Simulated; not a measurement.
C2H5Te, charge +1, singlet, at a GFN2-xTB geometry (a state made from the parent by changing its charge) (all electrons, no relativity); R2SCAN/3-21G run with an electronic-structure code.

The program was given this input:
Input:
```yaml
crystal:
  periodic: [false, false, false]
  atoms:
    - {symbol: C, position_ang: [1.64234883, -0.04159965, -0.71324096]}
    - {symbol: Te, position_ang: [-0.01168433, -0.05055811, 0.34750730]}
    - {symbol: C, position_ang: [-1.41990863, 0.30999182, -1.22855611]}
    - {symbol: H, position_ang: [2.59260242, -0.20118870, -0.21337700]}
    - {symbol: H, position_ang: [1.66449106, 0.11594595, -1.78748890]}
    - {symbol: H, position_ang: [-1.96579471, 1.22505367, -0.98948706]}
    - {symbol: H, position_ang: [-0.89533832, 0.40414305, -2.17981766]}
    - {symbol: H, position_ang: [-2.12301646, -0.52528514, -1.24942651]}
basis:
  gaussian:
    orbitals: 3-21G.json
    symmetry_tolerance_ang: 0.01
hamiltonian:
  xc: r2scan
total_charge: 1
```
The basis file holds 3-21G in the JSON format of the Basis Set Exchange.

**Question.** Write the output that the program gives for this input, abridged.

**Answer.** 
```
Functional definition: r2SCAN
836 factors; their error is unknown
mean field evaluation 1: about -181323.0515 eV, gradient 8.2e1 eV
mean field evaluation 2: about -181299.5868 eV, gradient 1.0e2 eV
mean field evaluation 4: about -181338.9503 eV, gradient 2.4e1 eV
mean field evaluation 8: about -181340.9081 eV, gradient 1.7e-1 eV
mean field evaluation 16: about -181340.8256 eV, gradient 3.0e-5 eV
mean field -181340.82562598 eV, -6664.1524245286 hartree, gradient 3.0e-5 eV, S^2 0.000000; 0 other end points of the search recorded, 0 dependent functions left out
reference -181340.82563213 eV, -6664.1524247543 hartree; 34, 34 occupied and 27, 27 virtual orbitals, 836 factors
Total energy: -181340.82563213 eV, -6664.1524247543 hartree
```
